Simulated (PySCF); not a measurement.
Broadened absorption spectrum of PtCpMe(PH3)

PtCpMe(PH3), C₆H₁₁PPt (singlet state).
SMILES: `[CH3][Pt+]1234(<-[PH3])<-[cH]5[cH]->1[cH]->2[cH-]->3[cH]->45`

Method used: TDDFT B3LYP/def2-SVPD, vertical, gas phase, core orbitals frozen in the response, def2 core potentials past Kr in PySCF 2.14.0, density-fitted response routines. Geometry: PBE0-D3(BJ)/def2-SVP; no solvent, vibrations or thermal averaging. Spin–orbit coupling is left out.

Computed states:

```tsv
state	E (eV)	f
S1	2.89	0.0008
S2	4.18	0.016
S3	4.24	0.011
S4	4.50	0.0019
S5	4.63	0.011
S6	4.82	0.0053
S7	4.92	0.012
S8	5.26	0.249
S9	5.29	0.0008
S10	5.43	0.0042
```

Each state is given a Gaussian of 0.25 eV full width at half maximum, with ε(max) = 2.175×10⁸ f / Δν̃ (Δν̃ the width in cm⁻¹). The width is an assumption, not a result. The curve ends short of the highest state used, and states not computed would add to its high-energy end.

Task: Give the broadened spectrum and its maxima.

Result: 
(λ (nm), ε (L mol⁻¹ cm⁻¹)): (256.5, 1660), (263.2, 1393), (270.0, 1320), (276.8, 775), (283.5, 1052), (290.3, 2411), (297.1, 2727), (303.9, 1467), (310.6, 418), (317.4, 65), (324.2, 6), (330.9, 0), (337.7, 0), (344.5, 0), (351.3, 0), (358.0, 0), (364.8, 0), (371.6, 0), (378.3, 0), (385.1, 1), (391.9, 3), (398.7, 9), (405.4, 23), (412.2, 44), (419.0, 67), (425.7, 82), (432.5, 83), (439.3, 70), (446.1, 50), (452.8, 31), (459.6, 17), (466.4, 8), (473.1, 4), (479.9, 1), (486.7, 0), (493.4, 0)

Maxima: 429 nm (2.89 eV), ε about 84, made up of S1 (100%); 295 nm (4.21 eV), ε about 2900, made up of S2 (61%) and S3 (39%); 266 nm (4.65 eV), ε about 1400, made up of S5 (79%) and S6 (12%) (hardly more than a shoulder) (ε in L mol⁻¹ cm⁻¹; maxima over ε = 5, shares over 10%). At its high-energy end, 4.83 eV, the curve is still rising (ε about 1600, from S5, S6 and S7).

Task: On this curve, what absorbance would a 10⁻³ mol/L sample give at 266 nm over a 1 cm path?

Result: 266 nm is 4.661 eV, where ε is about 1400 L mol⁻¹ cm⁻¹, so A = ε c l ≈ 1.4 (Beer–Lambert, with the gas-phase spectrum and the assumed width).

Task: Does any computed singlet lie in the visible range?

Result: S1 lies in the visible range (380 to 750 nm), at 429 nm, f = 0.0008; light of that wavelength is violet, and its complementary colour is yellow-green; a Tamm–Dancoff triplet lies at 493 nm, without intensity as long as spin–orbit coupling is left out.

Task: Coming from long wavelengths, where does ε first pass 100 L mol⁻¹ cm⁻¹?

Result: At about 316 nm (3.92 eV), 1.04 eV above S1.

Time and hardware: the TDDFT B3LYP/def2-SVPD run behind this (19 atoms in its input) needed 4.3 min (wall time) on one thread of Intel Xeon at 2.5 GHz, with a peak memory of 1.3 GiB. The host was shared with other jobs.
